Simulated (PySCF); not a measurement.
rhodium atom (Rh), quartet (core potentials on Rh).

Here is a job for PySCF.
```python
from pyscf import gto, scf, dft

mol = gto.M(
    atom='''
Rh    0.000000    0.000000    0.000000
''',
    basis='def2-svpd',
    ecp={'Rh': 'def2-svpd'},
    charge=0,
    spin=3,
    verbose=4,
)

mf = dft.UKS(mol)
mf.xc = 'camb3lyp'
mf = mf.density_fit(auxbasis='def2-universal-jkfit')
mf.kernel()
mf.analyze()
```

Problem. What is the computed HOMO energy (DF-CAMB3LYP/def2-SVPD (PySCF))?

Solution. -6.33 eV

Problem. What <S^2> does DF-CAMB3LYP/def2-SVPD give?

Solution. 3.751

Problem. Predict the number of basis functions from DF-CAMB3LYP/def2-SVPD.

Solution. 34

Problem. Estimate the total energy that DF-CAMB3LYP/def2-SVPD returns for this input.

Solution. -110.383860 Ha

These values belong to the state on which the SCF converged, which isn't shown to be the lowest.
